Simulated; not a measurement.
Program: an electronic-structure code.

input.yaml

```yaml
crystal:
  periodic: [false, false, false]
  atoms:
    - { symbol: Ge, position_ang: [-0.174951, -0.456548, -0.128783] }
    - { symbol: O, position_ang: [-0.011399, -0.228239, 1.586767] }
    - { symbol: H, position_ang: [-0.848936, -0.042305, 2.030452] }
    - { symbol: Cl, position_ang: [1.727283, -0.551283, -1.013331] }
    - { symbol: F, position_ang: [-1.108835, 0.807806, -0.815089] }
    - { symbol: F, position_ang: [-1.06011, -1.884399, -0.472985] }
    - { symbol: H, position_ang: [1.536121, 2.68874, 1.777404] }
    - { symbol: H, position_ang: [1.264728, 1.982526, 1.864365] }
basis:
  gaussian: { orbitals: def2-SVP }
hamiltonian:
  xc: pbe0
  dispersion: d4
neb:
  order_check: false
  images: 5
  f_tol: 0.03
  max_iterations: 3
  final_atoms:
    - { symbol: Ge, position_ang: [-0.0029811, 0.64874115, -0.23503384] }
    - { symbol: O, position_ang: [0.48273706, 0.2721775, 2.16937572] }
    - { symbol: H, position_ang: [1.17944614, -0.3969542, 2.17835107] }
    - { symbol: Cl, position_ang: [1.64990916, -0.70288309, -0.45852116] }
    - { symbol: F, position_ang: [-0.53215755, 0.84293938, -1.87297853] }
    - { symbol: F, position_ang: [-1.38154754, -0.18344194, 0.41265239] }
    - { symbol: H, position_ang: [0.25701539, 2.05306826, 0.27208792] }
    - { symbol: H, position_ang: [-0.32852056, -0.21734907, 2.36286644] }
  initial_path:
    images:
      - { positions_ang: [[-0.174951, -0.456548, -0.128783], [-0.011399, -0.228239, 1.586767], [-0.848936, -0.042305, 2.030452], [1.727283, -0.551283, -1.013331], [-1.108835, 0.807806, -0.815089], [-1.06011, -1.884399, -0.472985], [1.536121, 2.68874, 1.777404], [1.264728, 1.982526, 1.864365]] }
      - { positions_ang: [[-0.1190299, -0.3172874, -0.07843388], [-0.00051939, -0.1194133, 1.77039193], [-0.86022018, -0.08246696, 2.188479], [1.84358892, -0.39483299, -0.92350503], [-1.00926646, 0.9689944, -0.74796441], [-0.97397282, -1.7378296, -0.46086502], [1.3461616, 2.27956125, 1.35047289], [1.09715924, 1.7195726, 1.73022451]] }
      - { positions_ang: [[-0.0631088, -0.17802679, -0.02808476], [0.01036022, -0.0105876, 1.95401687], [-0.87150437, -0.12262892, 2.34650601], [1.95989483, -0.23838298, -0.83367905], [-0.90969793, 1.1301828, -0.68083982], [-0.88783564, -1.5912602, -0.44874503], [1.1562022, 1.8703825, 0.92354177], [0.92959048, 1.45661919, 1.59608401]] }
      - { positions_ang: [[-0.0071877, -0.03876619, 0.02226436], [0.02123983, 0.0982381, 2.1376418], [-0.88278855, -0.16279089, 2.50453301], [2.07620075, -0.08193296, -0.74385308], [-0.81012939, 1.29137119, -0.61371523], [-0.80169846, -1.4446908, -0.43662505], [0.9662428, 1.46120376, 0.49661066], [0.76202173, 1.19366579, 1.46194352]] }
      - { positions_ang: [[-0.0057855, 0.19040292, -0.0635017], [0.17507224, 0.1562179, 2.14821977], [-0.19537699, -0.24084532, 2.3958057], [1.93410355, -0.28891634, -0.64874244], [-0.71747211, 1.14189392, -1.03346966], [-0.99498149, -1.02427451, -0.15353257], [0.72983366, 1.65849192, 0.42176975], [0.39850763, 0.7233275, 1.76225116]] }
      - { positions_ang: [[-0.0043833, 0.41957204, -0.14926777], [0.32890465, 0.2141977, 2.15879774], [0.49203457, -0.31889976, 2.28707838], [1.79200636, -0.49589971, -0.5536318], [-0.62481483, 0.99241665, -1.4532241], [-1.18826452, -0.60385823, 0.12955991], [0.49342452, 1.85578009, 0.34692883], [0.03499354, 0.25298922, 2.0625588]] }
      - { positions_ang: [[-0.0029811, 0.64874115, -0.23503384], [0.48273706, 0.2721775, 2.16937572], [1.17944614, -0.3969542, 2.17835107], [1.64990916, -0.70288309, -0.45852116], [-0.53215755, 0.84293938, -1.87297853], [-1.38154754, -0.18344194, 0.41265239], [0.25701539, 2.05306826, 0.27208792], [-0.32852056, -0.21734907, 2.36286644]] }
  spring: -5.0
```

Run as:

```bash
$ dft run input.yaml --threads 2 --pin off --max-ram 3072MiB --backend cpu --events-out ev --progress --plain --runs-dir out
```

**Question.** What happens when this is run?

**Answer.** The input was rejected before any iteration.

```
Error: invalid value for `neb.spring`: must be finite and > 0; got -5 eV/Å²
```

Time and hardware: the PBE0-D4/def2-SVP path search behind this (8 atoms in its input) lasted 0.03 s of wall time on 2 threads of Arm Neoverse V1. The host was shared, and the program was a development build.
